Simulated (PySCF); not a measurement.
Cluster of borazine and pyridinium (C5H12B3N4(+))

Made of borazine and pyridinium. The whole: charge +1, singlet.

Parts: 1 = borazine (B1NBNBN1), atoms 1–12; 2 = pyridinium (c1cc[nH+]cc1), atoms 13–24, charge +1.

```csv
atom,part,x (Å),y (Å),z (Å)
B1,1,-1.058,0.975,0.000
N2,1,0.306,1.360,0.000
B3,1,1.373,0.429,0.000
N4,1,1.025,-0.945,0.000
B5,1,-0.315,-1.403,0.000
N6,1,-1.331,-0.416,0.000
H7,1,-1.922,1.771,0.000
H8,1,0.526,2.344,0.000
H9,1,2.495,0.779,-0.001
H10,1,1.767,-1.628,0.000
H11,1,-0.573,-2.550,0.000
H12,1,-2.294,-0.716,0.000
C13,2,0.032,-1.381,3.300
C14,2,-1.185,-0.707,3.301
C15,2,-1.188,0.673,3.299
N16,2,-0.031,1.342,3.300
C17,2,1.156,0.727,3.300
C18,2,1.217,-0.653,3.299
H19,2,0.056,-2.461,3.302
H20,2,-2.119,-1.247,3.300
H21,2,-2.103,1.247,3.298
H22,2,-0.054,2.361,3.300
H23,2,2.044,1.342,3.303
H24,2,2.174,-1.149,3.297
```

The parts are rigid, face to face. Here part 2 stands at height 3.3 Å (along z), slip 0 Å (along x) and twist 0° (about its own z axis). The slip is then varied.

Level of theory: X3LYP-D3(BJ)/def2-SVP interaction energy, counterpoise and uncorrected, gas phase, in PySCF 2.14.0. The geometry comes from GFN2-xTB.

Energies in kcal/mol, cluster less frozen parts; CP is counterpoise-corrected. Electrostatic, Pauli, orbital and dispersion terms sum to the uncorrected value; Pauli holds the exchange-correlation of the frozen density too, and orbital the superposition error (at most 2.01 kcal/mol here).

Q: The points computed are slip (Å) = 0, 0.4, 0.8, 1.2, 1.6, 2, 2.6, 3.4. At which is the CP energy lowest, and how does the curve run?

A: At 1.2, with -6.95 kcal/mol.
```csv
slip (Å),CP,electrostatic,Pauli,orbital,dispersion
0,-5.64,-3.92,8.25,-4.70,-7.27
0.4,-5.92,-3.81,7.84,-4.70,-7.19
0.8,-6.53,-3.56,6.91,-4.76,-6.96
1.2,-6.95,-3.22,5.89,-4.74,-6.58
1.6,-6.94,-2.90,5.07,-4.56,-6.08
2,-6.59,-2.60,4.40,-4.28,-5.48
2.6,-5.91,-2.18,3.39,-3.79,-4.50
3.4,-5.02,-1.54,1.90,-3.08,-3.20
```

The 8 runs took 8.6 min in all, one thread each of Intel Xeon Platinum 8375C on a shared host, launched as `OMP_NUM_THREADS=1 python cluster_run.py task.json out`.
